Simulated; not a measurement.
Two structures of CH7NOSn, closed shell, reached by relaxing down either side of one saddle point (PBE0-D4/def2-TZVP). Energies are electronic, without zero-point energy. Computed with an electronic-structure code (basis: def2-TZVPP and def2-QZVPP); correlated methods freeze the cores. Filled d shells of the heavier atoms are correlated. Core potentials replace the inner electrons of the atoms past krypton. The def2 sets are not built for correlating such inner shells, so the correlated values are less sure here. Extrapolation: Hartree–Fock as exp(−7.88 √X), correlation as X^−2.97. First:

```
atom    x (Å)    y (Å)    z (Å)
 Sn1  -0.4097  -0.2615   1.1997
  O2  -1.0341   0.7542  -0.3736
  C3  -0.6490   0.3410  -1.6561
  N4   1.5986  -0.2027   1.3723
  H5   2.0994  -0.7414   0.6788
  H6  -0.8396  -1.8961   0.9650
  H7  -1.1125   0.5682   2.5006
  H8  -0.9703  -0.6863  -1.8856
  H9   0.4392   0.3938  -1.8080
 H10  -1.1163   1.0036  -2.3915
 H11   1.9945   0.7274   1.3984
```

Second:

Sn1  (-0.286, -0.357, 1.619)
O2  (0.036, 0.723, -0.448)
C3  (-0.387, 0.231, -1.715)
N4  (1.606, -0.591, 1.367)
H5  (0.959, 0.423, -0.233)
H6  (-1.347, -1.504, 0.921)
H7  (-1.179, 0.754, 2.576)
H8  (-0.313, -0.859, -1.766)
H9  (0.216, 0.676, -2.509)
H10  (-1.426, 0.527, -1.852)
H11  (2.122, -0.024, 2.042)
(Å)

Task: Which bonds change from the first to the second?

Result: CH₇NOSn ([CH3][O][SnH2][NH2]) → SnNH₃ ([NH][SnH2]) + CH₄O ([CH3][OH]) (still joined by a long Sn–O bond); bonds formed: O2–H5; bonds broken: N4–H5; bonds weakened to dative contacts: Sn1–O2.

Task: Give the saddle point's structure and its height above each. (Judge from chemistry; the value comes from the calculation.)

Result: By the calculation: 2.111 eV above the first and 0.064 eV above the second (CCSD(T) at an estimated basis limit (MP2 extrapolated from triple and quadruple zeta, plus CCSD(T) − MP2 in triple zeta)).
```csv
atom,x (Å),y (Å),z (Å)
Sn1,-0.3441,-0.3245,1.5624
O2,0.0155,0.7006,-0.3962
C3,-0.3566,0.2228,-1.6798
N4,1.5559,-0.4912,1.1835
H5,0.9653,0.3522,-0.0577
H6,-1.4182,-1.5119,0.9602
H7,-1.1762,0.7540,2.6053
H8,-0.2573,-0.8652,-1.7481
H9,0.2745,0.6888,-2.4397
H10,-1.3942,0.4993,-1.8682
H11,2.1354,-0.0248,1.8786
```

No T1 diagnostic of these runs exceeds 0.020.

Labels in which every atom is bracketed show which atoms are joined, not bond orders.

For scale, one of the runs: CCSD(T)/def2-TZVPP, 241 basis functions, launched by `dft run in.yaml --threads 8 --pin off --events-out ev --progress --plain --max-ram 19148MiB`. The run took 54 s on 8 CPU threads of an Intel Xeon Platinum 8488C (shared host), with 5.4 GiB of host memory at its peak.
